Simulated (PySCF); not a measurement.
## A series of octahedral complexes of Ti(III)

All values are computed with PySCF: state-averaged CASSCF of the d shell with SC-NEVPT2, spin-free X2C, triple-zeta basis on the metal and double-zeta on the ligands, mean-field spin-orbit coupling; DFT geometries.

```csv
complex,point group,M–L / Å,L–M–L / ° (cis),solvent
[TiF6]3-,D2h,1.96–2.00,88–92,water
[TiCl6]3-,Oh,2.46,90,water
[Ti(CN)6]3-,Oh,2.21,90,water
[Ti(H2O)6]3+,Ci,2.02,89–91,water
[Ti(NCS)6]3-,C1,2.07–2.09,89–91,water
[TiBr6]3-,Oh,2.63,90,water
```

Rank by 10Dq at CASSCF level, lowest first.
A. [TiBr6]3-
B. [TiF6]3-
C. [TiCl6]3-
D. [Ti(NCS)6]3-
E. [Ti(H2O)6]3+
F. [Ti(CN)6]3-

A (9709 cm⁻¹), C (10990 cm⁻¹), B (16421 cm⁻¹), E (17553 cm⁻¹), D (18521 cm⁻¹), F (21782 cm⁻¹).

What are the ground states and moments?


| complex | shell | ground state (NEVPT2) | total orbital splitting (CASSCF fit) / cm⁻¹ | μeff(300 K) / μB |
| --- | --- | --- | --- | --- |
| [TiF6]3- | d1 | 2B3g (from 2T2g) | 17495 | 1.85 |
| [TiCl6]3- | d1 | 2T2g | 10990 | 1.90 |
| [Ti(CN)6]3- | d1 | 2T2g | 21782 | 1.95 |
| [Ti(H2O)6]3+ | d1 | 2Ag (from 2T2g) | 19928 | 1.75 |
| [Ti(NCS)6]3- | d1 | 2T2g-like | 18973 | 1.91 |
| [TiBr6]3- | d1 | 2T2g | 9709 | 1.86 |

In [Ti(NCS)6]3- the next state lies within 300 cm⁻¹ of the lowest, inside the method's error, so which of them is lowest is undecided.

In [TiF6]3-, [Ti(H2O)6]3+, [Ti(NCS)6]3- the symmetry is lower than cubic, so the total splitting isn't 10Dq alone: it holds the effect of the lower symmetry too.

Timing: 6 timed runs behind this (inputs of 7 to 19 atoms) took 4.7 s to 3.5 min of wall time each (median 31 s), on one thread of Arm Neoverse V1 or Arm Neoverse V2. The hosts were shared, so the times are rough.
